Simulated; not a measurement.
System: hydrogen fluoride with 1 H2O, sum formula H3OF, net charge 0, singlet state. 
Structure (B3LYP-D3(BJ)/def2-TZVP minimum search):
```xyz
5

F      0.4907     0.3324    -1.2712
H      0.0969     0.1289    -0.4371
O     -0.5016    -0.2696     1.0929
H     -0.3958    -1.1993     1.3235
H     -0.1045     0.2356     1.8112
```

Property: vertical triplet-singlet gap (E(triplet) - E(singlet); each state is the SCF solution reached for its spin), in kcal/mol. Valence correlation only, unless marked. Open shells are spin-unrestricted. No spin-orbit coupling. No relativistic terms. CBS marks a two-point X^-3 extrapolation of the correlation energy; Hartree-Fock from the larger set. [CCSD(T)-MP2]/basis is that difference in the basis named.

```json
[
 {"level": "HF/aug-cc-pVDZ", "program": "unnamed code", "vertical triplet-singlet gap (kcal/mol)": "156.8"},
 {"level": "HF/aug-cc-pVTZ", "program": "unnamed code", "vertical triplet-singlet gap (kcal/mol)": "156.0"}
]
```

Task: What does RI-MP2/CBS(aug-cc-pVTZ,aug-cc-pVQZ)+[CCSD(T)-MP2]/aug-cc-pVTZ give?

Result: 185.3 kcal/mol
